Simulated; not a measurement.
Reactions of `C=C[SiH](O)[SiH](O)F`.

Calculated with an electronic-structure code (gas phase, PBE0-D4/def2-TZVP geometries, no zero-point term in ΔE). CBS: MP2 limit from def2 TZ/QZ plus the TZ coupled-cluster correction, frozen cores. This one scheme is used for every species. DFT in def2-TZVPP. def2 core potentials past Kr. For I outer-core shells are correlated without core-valence functions, which leaves a few kJ/mol of doubt a bond. One conformer a species, not always the lowest.

```tsv
reaction	PBE-D4 (kJ/mol)	ωB97M-V (kJ/mol)	PBE0-D4 (kJ/mol)	ωB97X-V (kJ/mol)
`C=C[Si@@H](O)[Si@@H](O)F` + HI → `O[SiH](F)I` + `C=C[SiH2]O`	-92	-108	-98	-101
`C=C[Si@@H](O)[Si@@H](O)F` + `N[SiH2]F` → `O[SiH](F)N[SiH2]F` + `C=C[SiH2]O`	-72	-99	-82	-91
`C=C[Si@@H](O)[Si@@H](O)F` + H₂S → `O[SiH](F)S` + `C=C[SiH2]O`	-71	-87	-76	-81
`C=C[Si@@H](O)[Si@@H](O)F` + `CO[SiH3]` → `CO[SiH2][SiH](O)F` + `C=C[SiH2]O`	4	1	3	1
`C=C[Si@@H](O)[Si@@H](O)F` + `ClCI` → `C=C[SiH](O)I` + `O[SiH](F)CCl`	-158	-184	-171	-174
`C=C[Si@@H](O)[Si@@H](O)F` + `O[SiH2]S` → `C=C[SiH](O)S[SiH2]O` + `O[SiH2]F`	-88	-104	-93	-96
`C=C[Si@@H](O)[Si@@H](O)F` + `O[Si](Cl)(Cl)Cl` → `O[Si@H](Cl)[Si@@H](O)F` + `C=C[Si](O)(Cl)Cl`	-26	-26	-25	-25
`C=C[Si@@H](O)[Si@@H](O)F` + `BN[SiH2][SiH3]` → `BN(C=C)[SiH2][SiH3]` + `O[SiH2][SiH](O)F`	40	46	42	44
```

Give the CCSD(T)/CBS values in the same order. (Estimate.)

The calculation gave: -108, -97, -84, 1, -176, -103, -25, 47 kJ/mol.

Largest T1 diagnostic: 0.014, for `BN(C=C)[SiH2][SiH3]`.

Wall times of runs on species here (2 to 16 atoms): PBE-D4/def2-TZVPP single point (22 runs), 0.2 to 13 s each on 2 to 4 threads, plus one NVIDIA H100 GPU for 6 of the runs; PBE0-D4/def2-TZVP vibrational analysis (18 runs), 2.9 s to 4 min each on 2 to 4 threads, plus one NVIDIA H100 GPU for 2 of the runs. They ran on various AMD EPYC and Arm Neoverse processors (where recorded). Some hosts and some GPUs were shared, so the times are rough. The program was a development build.
